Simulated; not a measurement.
Family: H-ended zinc-blende InP [110] rods of face-fused cages. All species are isolated molecules in the gas phase. Each species was relaxed from one start; no search for lower structures was made at this level. In the def2 sets, heavy atoms carry core potentials. All members: neutral, multiplicity 1. Level: PBE-D3(BJ)/def2-SVP.  The removal energy is E(N − 1 electrons) − E(N electrons) at the parent's geometry; ε(HOMO) is measured against the vacuum level.

```
species                     −ε(HOMO) (eV)  vertical ionisation energy (Delta-SCF) (eV)
--------------------------  -------------  -------------------------------------------
In23P23H52 rod of 10 cages           4.43                                         5.74
In19P19H44 rod of 8 cages            4.62                                         5.99
In15P15H36 rod of 6 cages            4.85                                     withheld
In11P11H28 rod of 4 cages            5.15                                         6.73
In7P7H20 rod of 2 cages              5.62                                         7.41
```

Q: Fit vertical ionisation energy (Delta-SCF) = a + b·x to the 4 complete rows by least squares, with x = −ε(HOMO) in eV. Give a, b and the rms residual, and predict the withheld value.

A: Means of the 4 rows: x̄ = 4.955, ȳ = 6.4675 eV. Σ(x − x̄)² = 0.8681 and Σ(x − x̄)(y − ȳ) = 1.2199, so b = 1.405 and a = ȳ − b·x̄ = -0.494 eV. The rms residual is 0.009 eV. At x = 4.85 the line gives 6.32 eV. The run for In15P15H36 rod of 6 cages gave 6.30 eV, so the line is off by 0.02 eV, more than twice the rms residual.

Codes: unnamed code.
